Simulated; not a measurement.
# Molecular dynamics of H$_{22}$C$_{11}$O$_{5}$

input.yaml

```yaml
accuracy: low
crystal:
  lattice:
    - [7.610512, 0.0, 0.0]
    - [0.0, 7.610512, 0.0]
    - [0.0, 0.0, 7.610512]
  atoms:
    - { symbol: C, position: [0.85026677, 0.53819118, 0.72175498] }
    - { symbol: C, position: [0.84680506, 0.46558987, 0.56261529] }
    - { symbol: H, position: [0.86658579, 0.67978748, 0.73825919] }
    - { symbol: H, position: [0.8399311, 0.4589363, 0.8404029] }
    - { symbol: H, position: [0.86052334, 0.54530479, 0.44432222] }
    - { symbol: H, position: [0.83425297, 0.32371948, 0.54662324] }
    - { symbol: C, position: [0.28731674, 0.35744899, 0.91159907] }
    - { symbol: C, position: [0.31500318, 0.26006347, 0.76798841] }
    - { symbol: H, position: [0.39603745, 0.42058282, 0.98021664] }
    - { symbol: H, position: [0.15616174, 0.37928218, 0.96534562] }
    - { symbol: H, position: [0.44665559, 0.24116103, 0.71501822] }
    - { symbol: H, position: [0.2070642, 0.19704303, 0.69842076] }
    - { symbol: C, position: [0.12909476, 1.03948474, 0.24657722] }
    - { symbol: C, position: [0.12414015, 0.9268687, 0.11211718] }
    - { symbol: H, position: [0.16987415, 1.17591958, 0.227667] }
    - { symbol: H, position: [0.0914985, 0.99934467, 0.37881385] }
    - { symbol: H, position: [0.15973229, 0.96858604, -0.02048262] }
    - { symbol: H, position: [0.08270364, 0.79057936, 0.13020609] }
    - { symbol: O, position: [0.39066149, 0.58319727, 0.32023631] }
    - { symbol: C, position: [0.46515809, 0.68286684, 0.21744891] }
    - { symbol: H, position: [0.40062973, 0.71992233, 0.09019402] }
    - { symbol: H, position: [0.60861138, 0.70881411, 0.22801537] }
    - { symbol: O, position: [0.79955774, 0.4756233, 0.12913202] }
    - { symbol: C, position: [0.73670349, 0.33970698, 0.1832292] }
    - { symbol: H, position: [0.59183296, 0.32270086, 0.19697074] }
    - { symbol: H, position: [0.81792583, 0.2269982, 0.22564687] }
    - { symbol: O, position: [0.73482276, 0.98959582, 0.42850739] }
    - { symbol: C, position: [0.59554537, 0.94382973, 0.49127772] }
    - { symbol: H, position: [0.47703218, 1.02953094, 0.48997465] }
    - { symbol: H, position: [0.57993841, 0.81259011, 0.5544678] }
    - { symbol: O, position: [0.18287816, 0.87295482, 0.64605557] }
    - { symbol: C, position: [0.24944944, 0.7371699, 0.69540277] }
    - { symbol: H, position: [0.18750524, 0.60698968, 0.67922103] }
    - { symbol: H, position: [0.37752619, 0.73919345, 0.76705445] }
    - { symbol: O, position: [0.76183385, 0.12431629, 0.8468599] }
    - { symbol: C, position: [0.73548345, -0.0105269, 0.92746518] }
    - { symbol: H, position: [0.75190509, -0.02094029, 1.07211541] }
    - { symbol: H, position: [0.69724975, -0.13499436, 0.86022431] }
basis:
  ecutwfc: 420.0
kpoints:
  mp_grid: { grid: [1, 1, 1] }
hamiltonian:
  xc: pbe
  dispersion: d3bj
scf:
  occupations: { method: fermi_dirac, width: 0.02 }
  lower_state_search: "off"
md:
  timestep: 0.5
  n_steps: 300
  ensemble: nvt_langevin
  temperature: 700.0
  initial_velocities: maxwell_boltzmann
  seed: 267963
  friction: 0.02
  masses: [{ species: H, mass: 2.014 }]
```

Run as:

```bash
$ dft run input.yaml --threads 1 --pin off --max-ram 3072MiB --backend cpu --events-out ev --progress --plain --runs-dir out
```

It starts from a partly relaxed structure (largest force component 1.77 eV/Å).

Output, in part (step lines):

```
md step     0: t =     0.00 fs  T =   681.6 K  F+E_penalty+E_count = -5942.44366095 eV  E_kin = 3.347834 eV  (10 SCF iters)
md step     1: t =     0.50 fs  T =   672.2 K  F+E_penalty+E_count = -5942.37588977 eV  E_kin = 3.301732 eV  (9 SCF iters)
md step     2: t =     1.00 fs  T =   644.3 K  F+E_penalty+E_count = -5942.20857042 eV  E_kin = 3.164627 eV  (9 SCF iters)
md step     3: t =     1.50 fs  T =   587.3 K  F+E_penalty+E_count = -5941.97395407 eV  E_kin = 2.884529 eV  (9 SCF iters)
md step     4: t =     2.00 fs  T =   525.4 K  F+E_penalty+E_count = -5941.72067476 eV  E_kin = 2.580936 eV  (9 SCF iters)
md step     5: t =     2.50 fs  T =   490.5 K  F+E_penalty+E_count = -5941.48157043 eV  E_kin = 2.409299 eV  (6 SCF iters)
md step     6: t =     3.00 fs  T =   467.8 K  F+E_penalty+E_count = -5941.28950959 eV  E_kin = 2.297892 eV  (6 SCF iters)
md step     7: t =     3.50 fs  T =   437.6 K  F+E_penalty+E_count = -5941.16820975 eV  E_kin = 2.149578 eV  (7 SCF iters)
[... lines left out ...]
```

The steps, from the saved trajectory:

| time (fs) | T (K) | potential energy less start (eV) |
| --- | --- | --- |
| 0.0 | 682 | 0.000 |
| 5.0 | 416 | 1.314 |
| 10.0 | 391 | 2.143 |
| 15.0 | 672 | 1.151 |
| 20.0 | 600 | 1.513 |
| 25.0 | 522 | 2.087 |
| 30.0 | 669 | 1.487 |
| 35.0 | 608 | 2.099 |
| 40.0 | 526 | 2.492 |
| 45.0 | 557 | 2.361 |
| 50.0 | 524 | 2.413 |
| 55.0 | 648 | 2.224 |
| 60.0 | 664 | 2.308 |
| 65.0 | 700 | 2.292 |
| 70.0 | 717 | 2.150 |
| 75.0 | 777 | 2.493 |
| 80.0 | 719 | 2.588 |
| 85.0 | 777 | 2.080 |
| 90.0 | 843 | 1.710 |
| 95.0 | 724 | 2.293 |
| 100.0 | 645 | 2.523 |
| 105.0 | 749 | 2.106 |
| 110.0 | 684 | 2.402 |
| 115.0 | 686 | 2.259 |
| 120.0 | 743 | 2.501 |
| 125.0 | 853 | 1.737 |
| 130.0 | 789 | 2.017 |
| 135.0 | 541 | 2.896 |
| 140.0 | 802 | 1.964 |
| 145.0 | 745 | 2.147 |
| 150.0 | 628 | 2.525 |

The run went to its last step. A run of 0.15 ps of so small a system gives no equilibrium averages. Limits of this set-up: coarse k mesh, low accuracy level.

Mean squared displacements from the first frame to the last, about the centre of mass: C 0.34 Å², H 1.25 Å², O 0.54 Å².

Last frame:

```xyz
38
Lattice="7.6105 0.0000 0.0000 0.0000 7.6105 0.0000 0.0000 0.0000 7.6105" Properties=species:S:1:pos:R:3
C 6.718 3.700 5.328
C 5.986 2.992 4.500
H 6.455 4.769 5.589
H 7.452 3.129 5.707
H 5.236 3.312 3.830
H 6.317 1.946 4.307
C 3.232 1.851 6.475
C 2.495 1.743 5.290
H 4.346 2.051 6.286
H 2.964 1.690 7.501
H 3.078 1.735 4.443
H 1.515 1.452 5.515
C 1.047 7.336 1.678
C 0.723 6.495 0.707
H 1.296 8.417 1.584
H 0.974 6.883 2.724
H 0.977 6.642 -0.353
H 0.391 5.549 0.952
O 2.614 4.230 2.253
C 3.057 4.673 1.235
H 2.930 4.161 0.297
H 3.839 5.510 1.165
O 5.707 3.764 0.954
C 5.658 2.591 1.345
H 4.706 2.090 1.513
H 6.692 1.936 1.631
O 4.855 7.974 3.802
C 4.656 6.762 4.006
H 4.993 6.304 4.953
H 4.172 6.084 3.317
O 1.578 6.348 5.159
C 2.374 5.474 5.362
H 2.956 5.079 4.529
H 2.616 4.872 6.315
O 5.801 1.110 7.202
C 5.698 -0.053 7.204
H 5.175 -0.475 8.159
H 6.112 -0.911 6.528
```

The run took 8.9 min on 1 thread of INTEL(R) XEON(R) PLATINUM 8581C CPU @ 2.10GHz (Emerald Rapids), on a shared host, peak memory 0.53 GiB.
